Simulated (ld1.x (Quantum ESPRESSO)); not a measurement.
## Pseudopotential generation for manganese (Mn): TM, PBE, scalar-relativistic.

* Element: Mn (Z = 25)
* Generator: ld1.x (Quantum ESPRESSO) 7.5
* Type: norm-conserving Troullier–Martins (Kleinman–Bylander form)
* Functional: PBE
* Relativity: scalar-relativistic
* Frozen core: [Ne]
* Valence charge: 15
* Reference configuration: 3s2 3p6 3d5 4s2 4p0
* Partial waves: 3s (bound): rc 1.15 bohr; 3d (bound): rc 1.95 bohr; 3p (bound): rc 1.30 bohr
* Local potential: the p channel
* Core correction: a·sin(br)/r model core inside 0.80 bohr

Occupied shells without a wave of their own: 4s. They enter only through the test configuration that unscreens the potential, and ld1.x also counts them in the model core charge.

All-electron outer shells of the reference configuration (PBE, scalar-relativistic, ld1.x):

```tsv
shell	level (eV)	outermost node (bohr)	outermost maximum (bohr)
2s	-743.95	0.08	0.23
2p	-630.19	–	0.19
3s	-85.88	0.34	0.74
3p	-54.59	0.31	0.75
3d	-6.77	–	0.76
4s	-5.11	1.05	2.51
4p	-1.37	1.16	3.43
```

Results:

```json
{
  "Cutoffs needed": "110 Ry and 140 Ry (the cutoffs (Ry, on a coarse ladder) from which the occupation-weighted sum of valence levels, in a spherical-Bessel basis at the reference potential, stays within 10 and 1 mRy of its value at 400 Ry)",
  "Ghost test": "no extra level below or beside the all-electron valence levels (s, d, p, f tested) (spherical-Bessel basis up to 400 Ry, 20 bohr box)",
  "Largest excitation error": "-1880 meV (all-electron minus pseudo) for 3s2 3p6 3d4 4s0 4p0, out of 7 test configurations"
}
```

ld1.x takes every shell without a wave as core, so the model core holds the 4s electrons as well and exchange and correlation see them twice. This cancels in the reference configuration, but the file is broken for other ones, and its errors say nothing about a proper core correction.

Generation and tests took about 2.5 s on one core of a shared server CPU.
